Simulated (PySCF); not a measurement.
## Si 2p3/2 core levels and what the atom is bonded to

Gas-phase molecules, one conformer each, relaxed by PBE0-D3(BJ)/def2-SVP with no frequency check. Core levels by delta-SCF with SCAN, pcX-2 on the ionised atom and pcseg-1 elsewhere, spin-free X2C (2p3/2 is the spin-free 2p value less a third of a first-order spin-orbit splitting); energies from the vacuum level.

| structure (SMILES) | Si bonded to | mean electronegativity of these (Pauling) | Si 2p3/2 (eV) |
| --- | --- | --- | --- |
| [AsH2][SiH]1[SiH2][SiH2][SiH2][SiH2]1 | 1 As + 2 Si + 1 H | 2.04 | 105.96 |
| F[SiH]1[SiH2][SiH2][SiH2][SiH2][SiH2]1 | 1 F + 2 Si + 1 H | 2.50 | 107.16 |
| C[Si](Cl)([GeH3])S[SiH3] | 1 C + 1 Cl + 1 Ge + 1 S | 2.58 | 107.55 |
| O=P(O)(O)O[SiH](O)[SiH3] | 2 O + 1 Si + 1 H | 2.75 | ? |
| [SiH3]B([SiH3])O[SiH2]Cl | 1 Cl + 1 O + 2 H | 2.75 | 108.75 |
| C[Si](F)(Cl)B[SiH3] | 1 B + 1 C + 1 Cl + 1 F | 2.93 | 108.12 |

Problem. Fit a straight line to the complete rows and predict the core level of Si in O=P(O)(O)O[SiH](O)[SiH3], bonded to 2 O + 1 Si + 1 H.

Solution. E = 100.132 + 2.881·χ (5 points, rms 0.38 eV, correlation 0.915). At 2.75 this gives 108.05 eV; the calculation itself gave 108.08 eV, so the fit is off by 0.03. One far point carries much of this line.

For scale, for O=P(O)(O)O[SiH](O)[SiH3]: hardware: 1 thread of Arm Neoverse V2 (aarch64), shared host; wall time 56 s, peak memory 0.79 GiB, launched as `OMP_NUM_THREADS=1 python cluster_run.py task.json out`.
